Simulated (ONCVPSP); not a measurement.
# Am: ONCV pseudisation with LDA (Perdew-Wang 92), scalar-relativistic reference atom.

ONCVPSP 4.0.1 input, shortened (lines: element, Z, core and valence counts, functional; n l f; lmax; l rc ep ncon nbas qcut; lloc lpopt rc5 dvloc0; l nproj debl; icmod fcfact rcfact), LDA (Perdew-Wang 92), scalar-relativistic:

```
  Am 95.00   13    4  -001012      upf
    1    0    2.00
    2    0    2.00
    2    1    6.00
    3    0    2.00
    3    1    6.00
    3    2   10.00
    4    0    2.00
    4    1    6.00
    4    2   10.00
    4    3   14.00
    5    0    2.00
    5    1    6.00
    5    2   10.00
    5    3    7.00
    6    0    2.00
    6    1    6.00
    7    0    2.00
    3
    0    2.20    0.00    4    9    4.40
    1    2.95    0.00    5   10    5.60
    2    2.70    0.17    4    7    3.90
    3    1.65    0.00    4    9   11.10
    3    5    1.65    0.00
    0    2    1.60
    1    2    1.10
    2    3    3.10
    3    0    1.90
    3    3.00    1.30
```

In the d channel the program set the typed energies aside and used 0.050, 3.150, 6.250 Ha.

All-electron outer shells of the reference configuration (LDA (PZ), scalar-relativistic, ld1.x):

```json
{"shell": "6s", "level (eV)": "-51.07", "outermost node (bohr)": "0.73", "outermost maximum (bohr)": "1.26"}
{"shell": "6p", "level (eV)": "-23.03", "outermost node (bohr)": "0.83", "outermost maximum (bohr)": "1.52"}
{"shell": "7s", "level (eV)": "-4.07", "outermost node (bohr)": "1.66", "outermost maximum (bohr)": "3.39"}
{"shell": "5f", "level (eV)": "-2.68", "outermost node (bohr)": "0.41", "outermost maximum (bohr)": "0.96"}
```

Does the generator finish with these settings?

Yes, a potential is produced and its reference levels are reproduced.

Estimate the cutoffs (Ha) at which the residual kinetic energy of the hardest occupied pseudo-wave falls to 1 and 0.1 mHa per electron.

45 Ha and 51 Ha.

What does a ghost test show?

Ghosts flagged at negative energy: s at -131.1 eV, p at -20.1 eV; GHOST(+) flagged for d at 203.1 eV. A true bound ghost makes a file unfit for plane-wave use.

Which valence shell sets the plane-wave cutoff?

5f: 45 Ha for 1 mHa per electron, against 8 Ha for 6s.

Its largest configuration-test error is -13 meV (5f7 6s2 6p6 7s0). 2 of 4 tests not solved or not reliable.

The ONCVPSP run behind this took 6.8 s of wall time on one thread (processor not recorded).
